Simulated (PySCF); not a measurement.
Structure problem from calculated spectra and properties.

Formula: CH12Si4.

* 13C NMR: chemical shifts (computed TMS as zero) by class: -8.1 (1 C) ppm [GIAO PBE0/pcSseg-1]
* 1H NMR: chemical shifts (computed TMS as zero) by class: 4.03 (2 H), 3.66 (6 H), 3.09 (1 H), 0.36 (3 H) ppm [GIAO PBE0/pcSseg-1]
* UV, strongest line: among the 10 lowest singlet transitions: S10 at 7.15 eV (173 nm, f = 0.274) [TDDFT PBE0/def2-SVPD]
* Triplet: lowest triplet excitation (Tamm–Dancoff): 5.69 eV [TDA PBE0/def2-SVPD]
* UV, first state: lowest singlet excitation: 6.36 eV (195 nm, f = 0.008) [TDDFT PBE0/def2-SVPD]
* XPS: Si2p3/2 105.8, Si2p3/2 106.2, Si2p3/2 106.4 (×2), C1s 290.2, Si1s 1845.4, Si1s 1845.9, Si1s 1846.1 (×2) eV [ΔSCF SCAN, pcX-2 on the ionised atom, pcseg-1 elsewhere, spin-free X2C, 2p3/2 from a spin–orbit splitting computed afterwards within the 2p shell]
* Dipole: 0.99 D [PBE0/def2-SVPD]
* Rotational structure: rotational constants A, B, C: 1.870, 1.155, 0.779 GHz [PBE0-D3(BJ)/def2-SVP]
* Polarisability: 137.2 au [PBE0/def2-SVPD]
* Valence photoelectron: vertical ionisation energy: 9.37 eV [ΔSCF PBE0/def2-SVPD]

Gas-phase values; electronic properties from PySCF, density fitting. Levels stand in brackets. Isolated species at its PBE0-D3(BJ)/def2-SVP geometry (one conformer only). NMR classes are plain means over equivalent atoms (diastereotopic ones count apart unless rotation or inversion swaps them), as if these changed places fast.

Question: Propose a structure and show how it fits.

Answer: Numbering: `[CH3:1][SiH2:2][SiH:3]([SiH3:4])[SiH3:5]`. Its formula, CH12Si4, gives 0 degrees of unsaturation, so no ring and no π bond. The one carbon: Si-methyl carbon [C1] (-8.1 ppm). Hydrogen classes from least to most shielded: 2 H on an SiH2 silicon, Si2 (4.03 ppm), 6 H on 2 SiH3 silicons, Si4/Si5 (3.66 ppm), 1 H on an SiH silicon, Si3 (3.09 ppm), 3 H on an Si-methyl carbon, C1 (0.36 ppm). The core levels belong to: Si2p3/2 105.8 eV, SiH silicon [Si3]; Si2p3/2 106.2 eV, SiH2 silicon [Si2]; Si2p3/2 106.4 eV, SiH3 silicon [Si4/Si5]; C1s 290.2 eV, Si-methyl carbon [C1]; Si1s 1845.4 eV, SiH silicon [Si3]; Si1s 1845.9 eV, SiH2 silicon [Si2]; Si1s 1846.1 eV, SiH3 silicon [Si4/Si5]. One atom of each topological class was ionised and stands for its class. The first electron is taken from the HOMO, whose largest Löwdin shares are 0.31 on the SiH silicon, 0.25 on the SiH2 silicon and 0.09 on each of 2 atoms of one kind (SiH3 silicon). The optimised geometry has point group C1 and is an asymmetric top. Structure: `C[SiH2][SiH]([SiH3])[SiH3]`. Computed isomers that give other values at the same levels: `C[Si@H]([SiH3])[SiH2][SiH3]` (core binding energies: Si2p3/2 106.0, Si2p3/2 106.0, Si2p3/2 106.3, Si2p3/2 106.4, C1s 290.2, Si1s 1845.7, Si1s 1845.7, Si1s 1846.0, Si1s 1846.1 eV); `C[SiH2][SiH2][SiH2][SiH3]` (core binding energies: Si2p3/2 106.0, Si2p3/2 106.1, Si2p3/2 106.2, Si2p3/2 106.5, C1s 290.2, Si1s 1845.7, Si1s 1845.8, Si1s 1845.9, Si1s 1846.2 eV); `[SiH3]C[SiH2][SiH2][SiH3]` (13C chemical shifts (computed TMS as zero) by class: -15.6 (1 C) ppm). The assignments are read from this structure; whether some other isomer fits the data as well wasn't checked.

The values belong to the conformer `[CH3:1][SiH2:2][SiH:3]([SiH3:4])[SiH3:5]`: C1–Si2–Si3–Si4 -59°.

Cost: 7 timed runs behind this (inputs of 17 atoms) needed 61 s to 8 min of wall time each (median 2.9 min), on one thread of Intel Xeon at 2.5 GHz. For example: PBE0/pcSseg-1 NMR shielding (2 runs), 61 to 95 s each; PBE0-D3(BJ)/def2-SVP geometry optimisation, 2.8 min; TDDFT PBE0/def2-SVPD, 8 min. This isn't a like-for-like benchmark. The hosts were shared with other jobs.
